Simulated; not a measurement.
Reaction (ligand exchange at a B–C bond): `CB(S)CCl` + NH₃ → `CB(N)S` + `CCl`

Calculated with an electronic-structure code (gas phase, PBE0-D4/def2-TZVP geometries, no zero-point term in ΔE). CCSD(T)/CBS is the MP2 limit (def2-TZVPP, def2-QZVPP) plus CCSD(T) − MP2 in def2-TZVPP, frozen cores. This one scheme is used for every species. Functionals use def2-TZVPP. B3LYP here is the variant with VWN-RPA as its local correlation; programs differ in this. Each species was taken in one conformer, which may not be the lowest.

```json
{"level": "PBE0-D4", "ΔE (kJ/mol)": "-96.4"}
{"level": "B3LYP-D4", "ΔE (kJ/mol)": "-100.4"}
{"level": "ωB97X-V", "ΔE (kJ/mol)": "-100.0"}
{"level": "ωB97M-V", "ΔE (kJ/mol)": "-99.4"}
{"level": "PBE", "ΔE (kJ/mol)": "-96.8"}
{"level": "PBE0", "ΔE (kJ/mol)": "-100.2"}
{"level": "CCSD/def2-TZVPP", "ΔE (kJ/mol)": "-101.1"}
{"level": "MP2/def2-QZVPP", "ΔE (kJ/mol)": "-95.5"}
```

(1) What does CCSD(T)/CBS give? (An estimate is asked.)

Largest T1 diagnostic among the species: 0.012.

Answers

(1) The calculation gave: -95.7 kJ/mol. The listed levels differ from it by -0.7, -4.7, -4.3, -3.7, -1.1, -4.5, -5.4, 0.2 kJ/mol.

From PBE to PBE0 (25 % exact exchange), in def2-TZVPP and without D4, ΔE moves by −3.4 kJ/mol. The D4 term adds +6.7 kJ/mol with B3LYP and +3.8 kJ/mol with PBE0; it sums over pairs of atoms, weighted by their polarisabilities, and B3LYP, whose exchange is more repulsive, gets the larger term.

CCSD(T)/CBS has its own doubt, a few kJ/mol and more with outer-core shells, so smaller differences from it don't rank the levels.

Wall times of runs on species here (4 to 11 atoms): PBE0-D4/def2-TZVPP single point (4 runs), 0.46 to 10 s each on 2 to 4 threads; wB97X-V/def2-TZVPP single point (4 runs), 1.9 to 21 s each on 2 to 4 threads; CCSD(T)/def2-QZVPP single point (2 runs), 10 to 28 s each on 2 threads; MP2/def2-QZVPP single point (2 runs), 21 to 60 s each on 2 to 4 threads. They ran on AMD EPYC 7571 or AMD EPYC 7R13 (where recorded). Some hosts were shared, so the times are rough. The program was a development build.
